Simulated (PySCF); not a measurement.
PySCF input for C₂H₇NSi₂, SMILES N[Si@@H]1C=C[SiH2]1, PBE/def2-TZVP. Geometry: PBE0-D3(BJ)/def2-SVP. The structure was generated by enumeration; whether it is a known compound was not checked. The values are those of a single conformer.

```python
import numpy as np
from pyscf import gto, scf, dft, lo
from pyscf.data import radii
from pyscf.prop.polarizability import rks as pol

mol = gto.M(
    atom='''
    N     2.22404345   -0.68077949    0.13538400
    Si    0.81884503    0.12645808   -0.45162842
    C    -0.12643509    1.39497042    0.59362217
    C    -1.39381748    0.91405730    0.65250924
    Si   -1.33291936   -0.77470665   -0.19748493
    H     2.22953013   -1.18372667    1.01394128
    H     3.15421924   -0.40496569   -0.15362255
    H     1.21587891    0.68014835   -1.78369522
    H     0.16924576    2.35175600    1.04770087
    H    -2.22251616    1.45694693    1.12735097
    H    -2.28263860   -0.98933720   -1.33724425
    H    -1.51346734   -1.92405153    0.74867930
    ''',
    basis='def2-TZVP',
    charge=0,
    spin=0,
    max_memory=1600,
    verbose=4,
)
mf = dft.RKS(mol, xc='pbe').density_fit(auxbasis='def2-universal-jkfit')
mf.grids.level = 3
mf.conv_tol = 1e-10
mf.max_cycle = 100
mf.kernel()
mf.analyze()

# [left out here: the lines that compute and print the populations, bond orders, multipoles, ESP charges and polarizability]
```

It prints:

```
PySCF version 2.14.0

[INPUT] verbose = 4
[INPUT] num. atoms = 12
[INPUT] num. electrons = 54
[INPUT] charge = 0
[INPUT] spin (= nelec alpha-beta = 2S) = 0
[INPUT] symmetry False subgroup None
[INPUT] Mole.unit = angstrom
[INPUT] Symbol           X                Y                Z      unit          X                Y                Z       unit  Magmom
[INPUT]  1 N      2.224043450000  -0.680779490000   0.135384000000 AA    4.202833009633  -1.286486787321   0.255838681648 Bohr   0.0
[INPUT]  2 Si     0.818845030000   0.126458080000  -0.451628420000 AA    1.547392845161   0.238971137438  -0.853454023870 Bohr   0.0
[INPUT]  3 C     -0.126435090000   1.394970420000   0.593622170000 AA   -0.238927692635   2.636112045669   1.121783322770 Bohr   0.0
[INPUT]  4 C     -1.393817480000   0.914057300000   0.652509240000 AA   -2.633933304831   1.727317959159   1.233063757348 Bohr   0.0
[INPUT]  5 Si    -1.332919360000  -0.774706650000  -0.197484930000 AA   -2.518852536531  -1.463983395379  -0.373192431429 Bohr   0.0
[INPUT]  6 H      2.229530130000  -1.183726670000   1.013941280000 AA    4.213201332166  -2.236919212643   1.916071325591 Bohr   0.0
[INPUT]  7 H      3.154219240000  -0.404965690000  -0.153622550000 AA    5.960610500434  -0.765274243946  -0.290304546057 Bohr   0.0
[INPUT]  8 H      1.215878910000   0.680148350000  -1.783695220000 AA    2.297678140535   1.285294105575  -3.370695455496 Bohr   0.0
[INPUT]  9 H      0.169245760000   2.351756000000   1.047700870000 AA    0.319828134144   4.444174751803   1.979867704769 Bohr   0.0
[INPUT] 10 H     -2.222516160000   1.456946930000   1.127350970000 AA   -4.199946849820   2.753230675726   2.130384579563 Bohr   0.0
[INPUT] 11 H     -2.282638600000  -0.989337200000  -1.337244250000 AA   -4.313561795361  -1.869576352844  -2.527025394149 Bohr   0.0
[INPUT] 12 H     -1.513467340000  -1.924051530000   0.748679300000 AA   -2.860038771074  -3.635930441250   1.414798832131 Bohr   0.0

nuclear repulsion = 270.187724655213
number of shells = 87
number of NR pGTOs = 320
number of NR cGTOs = 209
basis = def2-TZVP
ecp = {}


[settings echo left out]
init E= -713.958357889964
  HOMO = -0.28027040307688  LUMO = -0.12722156209302  gap/eV = 4.16467
cycle= 1 E= -713.643661019802  delta_E= 0.315  |g|= 0.656  |ddm|= 2.69
  HOMO = -0.104441967432965  LUMO = 0.00278130261028353  gap/eV = 2.91769
cycle= 2 E= -713.392900709511  delta_E= 0.251  |g|= 1.18  |ddm|= 2.01
  HOMO = -0.212280279446202  LUMO = -0.0598164249114355  gap/eV = 4.14875
cycle= 3 E= -713.740896507084  delta_E= -0.348  |g|= 0.11  |ddm|= 1.58
  HOMO = -0.208689050176744  LUMO = -0.0634950489711343  gap/eV = 3.95093
cycle= 4 E= -713.74384117552  delta_E= -0.00294  |g|= 0.0604  |ddm|= 0.18
  HOMO = -0.210474957390396  LUMO = -0.0588337746644569  gap/eV = 4.12637
cycle= 5 E= -713.744689576681  delta_E= -0.000848  |g|= 0.0282  |ddm|= 0.0697
  HOMO = -0.209686334305005  LUMO = -0.0596991977761725  gap/eV = 4.08136
cycle= 6 E= -713.744890812072  delta_E= -0.000201  |g|= 0.0102  |ddm|= 0.0237
  HOMO = -0.209834978926555  LUMO = -0.0601439411443963  gap/eV = 4.07330
cycle= 7 E= -713.744915442623  delta_E= -2.46e-05  |g|= 0.00335  |ddm|= 0.00935
  HOMO = -0.209886987383687  LUMO = -0.0599205110784737  gap/eV = 4.08080
cycle= 8 E= -713.744918773992  delta_E= -3.33e-06  |g|= 0.000484  |ddm|= 0.0036
  HOMO = -0.209874097851966  LUMO = -0.059923913572046  gap/eV = 4.08035
cycle= 9 E= -713.744918838775  delta_E= -6.48e-08  |g|= 9.75e-05  |ddm|= 0.000545
  HOMO = -0.209875928705664  LUMO = -0.0599307194857701  gap/eV = 4.08022
cycle= 10 E= -713.74491884193  delta_E= -3.15e-09  |g|= 2.47e-05  |ddm|= 0.000128
  HOMO = -0.209877030585993  LUMO = -0.0599313337779144  gap/eV = 4.08023
cycle= 11 E= -713.744918842131  delta_E= -2.01e-10  |g|= 8.63e-06  |ddm|= 3.74e-05
  HOMO = -0.209876930377906  LUMO = -0.0599309010267497  gap/eV = 4.08024
cycle= 12 E= -713.744918842155  delta_E= -2.41e-11  |g|= 1.16e-06  |ddm|= 1.11e-05
  HOMO = -0.209876789832471  LUMO = -0.0599308546820829  gap/eV = 4.08024
Extra cycle  E= -713.744918842155  delta_E= -2.27e-13  |g|= 1.13e-06  |ddm|= 2.59e-06
converged SCF energy = -713.744918842155
**** SCF Summaries ****
Total Energy =                        -713.744918842155357
Nuclear Repulsion Energy =             270.187724655212946
One-electron Energy =                -1522.051555950759621
Two-electron Energy =                  538.118912453391317
Two-electron Coulomb Energy =          599.867258112243690
DFT Exchange-Correlation Energy =      -61.748345658852379
HOMO-LUMO gap [eV] =                     4.080236723507094
**** MO energy ****
MO #1   energy= -65.3981736671892  occ= 2
MO #2   energy= -65.384475080695   occ= 2
MO #3   energy= -13.9678567555976  occ= 2
MO #4   energy= -9.89027436563445  occ= 2
MO #5   energy= -9.88510278266267  occ= 2
MO #6   energy= -5.04328620642666  occ= 2
MO #7   energy= -5.03292374593097  occ= 2
MO #8   energy= -3.45373049035657  occ= 2
MO #9   energy= -3.45350918336683  occ= 2
[...]
pop of  1 Si 4pz          0.00689
pop of  1 Si 5px          0.00096
pop of  1 Si 5py          0.00077
pop of  1 Si 5pz          0.00065
pop of  1 Si 6px          0.00015
pop of  1 Si 6py          0.00011
pop of  1 Si 6pz          0.00010
pop of  1 Si 3dxy         0.01373
pop of  1 Si 3dyz         0.00497
pop of  1 Si 3dz^2        0.00835
pop of  1 Si 3dxz         0.00839
pop of  1 Si 3dx2-y2      0.00657
pop of  1 Si 4dxy         0.00226
pop of  1 Si 4dyz         0.00164
pop of  1 Si 4dz^2        0.00168
pop of  1 Si 4dxz         0.00147
pop of  1 Si 4dx2-y2      0.00151
pop of  1 Si 4f-3         0.00089
pop of  1 Si 4f-2         0.00059
pop of  1 Si 4f-1         0.00034
pop of  1 Si 4f+0         0.00048
pop of  1 Si 4f+1         0.00069
pop of  1 Si 4f+2         0.00029
pop of  1 Si 4f+3         0.00060
pop of  2 C 1s            1.99986
pop of  2 C 2s            1.10370
pop of  2 C 3s            0.00346
pop of  2 C 4s            0.00202
pop of  2 C 5s            0.00029
pop of  2 C 2px           1.11018
pop of  2 C 2py           1.08588
pop of  2 C 2pz           1.01216
pop of  2 C 3px           0.00308
pop of  2 C 3py           0.00246
pop of  2 C 3pz           0.00324
pop of  2 C 4px           0.00127
pop of  2 C 4py           0.00078
pop of  2 C 4pz           0.00045
pop of  2 C 3dxy          0.00104
pop of  2 C 3dyz          0.00184
pop of  2 C 3dz^2         0.00109
pop of  2 C 3dxz          0.00104
pop of  2 C 3dx2-y2       0.00092
pop of  2 C 4dxy          0.00019
pop of  2 C 4dyz          0.00032
pop of  2 C 4dz^2         0.00027
pop of  2 C 4dxz          0.00022
pop of  2 C 4dx2-y2       0.00032
pop of  2 C 4f-3          0.00032
pop of  2 C 4f-2          0.00043
pop of  2 C 4f-1          0.00030
pop of  2 C 4f+0          0.00039
pop of  2 C 4f+1          0.00022
pop of  2 C 4f+2          0.00033
pop of  2 C 4f+3          0.00035
pop of  3 C 1s            1.99986
pop of  3 C 2s            1.08279
pop of  3 C 3s            0.00272
pop of  3 C 4s            0.00123
pop of  3 C 5s            0.00014
pop of  3 C 2px           1.08098
pop of  3 C 2py           1.12553
pop of  3 C 2pz           0.98558
pop of  3 C 3px           0.00277
pop of  3 C 3py           0.00256
pop of  3 C 3pz           0.00264
pop of  3 C 4px           0.00099
pop of  3 C 4py           0.00047
pop of  3 C 4pz           0.00033
pop of  3 C 3dxy          0.00080
pop of  3 C 3dyz          0.00133
pop of  3 C 3dz^2         0.00116
pop of  3 C 3dxz          0.00110
pop of  3 C 3dx2-y2       0.00112
pop of  3 C 4dxy          0.00036
pop of  3 C 4dyz          0.00032
pop of  3 C 4dz^2         0.00022
pop of  3 C 4dxz          0.00016
pop of  3 C 4dx2-y2       0.00016
pop of  3 C 4f-3          0.00059
pop of  3 C 4f-2          0.00037
pop of  3 C 4f-1          0.00024
pop of  3 C 4f+0          0.00040
pop of  3 C 4f+1          0.00027
pop of  3 C 4f+2          0.00029
pop of  3 C 4f+3          0.00012
pop of  4 Si 1s           1.99998
pop of  4 Si 2s           1.99956
pop of  4 Si 3s           1.13590
pop of  4 Si 4s           0.00306
pop of  4 Si 5s           0.00031
pop of  4 Si 2px          1.99978
pop of  4 Si 2py          1.99978
pop of  4 Si 2pz          1.99978
pop of  4 Si 3px          0.92401
pop of  4 Si 3py          0.76564
pop of  4 Si 3pz          0.84523
pop of  4 Si 4px          0.00522
pop of  4 Si 4py          0.00655
pop of  4 Si 4pz          0.00595
pop of  4 Si 5px          0.00023
pop of  4 Si 5py          0.00062
pop of  4 Si 5pz          0.00055
pop of  4 Si 6px          0.00005
pop of  4 Si 6py          0.00010
pop of  4 Si 6pz          0.00008
pop of  4 Si 3dxy         0.00203
pop of  4 Si 3dyz         0.00724
pop of  4 Si 3dz^2        0.00451
pop of  4 Si 3dxz         0.00444
pop of  4 Si 3dx2-y2      0.00826
pop of  4 Si 4dxy         0.00063
pop of  4 Si 4dyz         0.00198
pop of  4 Si 4dz^2        0.00025
pop of  4 Si 4dxz         0.00193
pop of  4 Si 4dx2-y2      0.00158
pop of  4 Si 4f-3         0.00038
pop of  4 Si 4f-2         0.00043
pop of  4 Si 4f-1         0.00021
pop of  4 Si 4f+0         0.00026
pop of  4 Si 4f+1         0.00063
pop of  4 Si 4f+2         0.00085
pop of  4 Si 4f+3         0.00032
pop of  5 H 1s            0.75060
pop of  5 H 2s            0.00508
pop of  5 H 3s            0.00408
pop of  5 H 2px           0.00012
pop of  5 H 2py           0.00124
pop of  5 H 2pz           0.00090
pop of  6 H 1s            0.74736
pop of  6 H 2s            0.00526
pop of  6 H 3s            0.00411
pop of  6 H 2px           0.00047
pop of  6 H 2py           0.00119
pop of  6 H 2pz           0.00068
pop of  7 H 1s            1.08528
pop of  7 H 2s            0.00292
pop of  7 H 3s            0.00066
pop of  7 H 2px           0.00027
pop of  7 H 2py           0.00054
pop of  7 H 2pz           0.00241
pop of  8 H 1s            0.87497
pop of  8 H 2s            0.00436
pop of  8 H 3s            0.00266
pop of  8 H 2px           0.00014
pop of  8 H 2py           0.00057
pop of  8 H 2pz           0.00022
pop of  9 H 1s            0.87254
pop of  9 H 2s            0.00442
pop of  9 H 3s            0.00272
pop of  9 H 2px           0.00042
pop of  9 H 2py           0.00029
pop of  9 H 2pz           0.00022
pop of  10 H 1s           1.06846
pop of  10 H 2s           0.00308
pop of  10 H 3s           0.00071
pop of  10 H 2px          0.00124
pop of  10 H 2py          0.00007
pop of  10 H 2pz          0.00169
pop of  11 H 1s           1.06848
pop of  11 H 2s           0.00286
pop of  11 H 3s           0.00068
pop of  11 H 2px          0.00006
pop of  11 H 2py          0.00162
pop of  11 H 2pz          0.00130
 [note: PySCF takes these on meta-Lowdin orbitals]
 ** Mulliken atomic charges  **
charge of    0N =     -0.70728
charge of    1Si =      0.59853
charge of    2C =     -0.33840
charge of    3C =     -0.29760
charge of    4Si =      0.27168
charge of    5H =      0.23798
charge of    6H =      0.24094
charge of    7H =     -0.09207
charge of    8H =      0.11707
charge of    9H =      0.11940
charge of   10H =     -0.07524
charge of   11H =     -0.07500
Dipole moment(X, Y, Z, Debye):  1.31014,  0.37538,  0.97833
Mulliken charges [-0.5846  0.2959 -0.1893 -0.1553  0.0484  0.2278  0.2287 -0.0288  0.1021
  0.107  -0.0259 -0.0262] spin [0. 0. 0. 0. 0. 0. 0. 0. 0. 0. 0. 0.]
lowdin charges [-0.2534  0.1092 -0.2534 -0.2648  0.1915  0.1555  0.156  -0.0233  0.1205
  0.1222 -0.0322 -0.0279] spin [0. 0. 0. 0. 0. 0. 0. 0. 0. 0. 0. 0.]
meta_lowdin charges [-0.7073  0.5985 -0.3384 -0.2976  0.2717  0.238   0.2409 -0.0921  0.1171
  0.1194 -0.0752 -0.075 ] spin [0. 0. 0. 0. 0. 0. 0. 0. 0. 0. 0. 0.]
IAO charges [-0.8301  0.7348 -0.419  -0.3767  0.3736  0.2712  0.2739 -0.1176  0.1451
  0.1475 -0.1016 -0.1012] spin [0. 0. 0. 0. 0. 0. 0. 0. 0. 0. 0. 0.]
bond order N1-Si2: Mayer 1.197, Wiberg (Lowdin) 1.574
bond order Si2-C3: Mayer 0.898, Wiberg (Lowdin) 1.079
bond order Si2-C4: Mayer 0.090, Wiberg (Lowdin) 0.403
bond order C3-C4: Mayer 1.824, Wiberg (Lowdin) 2.040
bond order Si2-Si5: Mayer 0.933, Wiberg (Lowdin) 1.006
bond order C3-Si5: Mayer 0.090, Wiberg (Lowdin) 0.403
bond order C4-Si5: Mayer 0.982, Wiberg (Lowdin) 1.136
bond order N1-H6: Mayer 0.916, Wiberg (Lowdin) 0.957
bond order N1-H7: Mayer 0.916, Wiberg (Lowdin) 0.955
bond order Si2-H8: Mayer 0.919, Wiberg (Lowdin) 0.889
bond order C3-H9: Mayer 0.918, Wiberg (Lowdin) 0.866
bond order C4-H9: Mayer 0.000, Wiberg (Lowdin) 0.107
bond order C3-H10: Mayer 0.002, Wiberg (Lowdin) 0.106
bond order C4-H10: Mayer 0.918, Wiberg (Lowdin) 0.866
bond order Si5-H11: Mayer 0.921, Wiberg (Lowdin) 0.938
bond order Si5-H12: Mayer 0.917, Wiberg (Lowdin) 0.929
dipole / D [1.3101 0.3754 0.9783] traceless quadrupole (Buckingham) / D A [[ 5.3753 -1.8978  1.0176]
 [-1.8978 -2.4534 -0.516 ]
 [ 1.0176 -0.516  -2.9219]]
ESP charges [-1.0809  0.6052 -0.3536 -0.1083 -0.0242  0.4216  0.4172 -0.1116  0.1517
  0.1242 -0.0326 -0.0088]
Isotropic polarizability 85.6302386153
Polarizability anisotropy 28.0656855989
 [note: both in bohr^3. PySCF takes this anisotropy from the diagonal elements only, so it depends on the axes; with the off-diagonal elements (xy 6.44, xz -3.51, yz 5.09) the rotationally invariant anisotropy is larger]
```

The run converged.
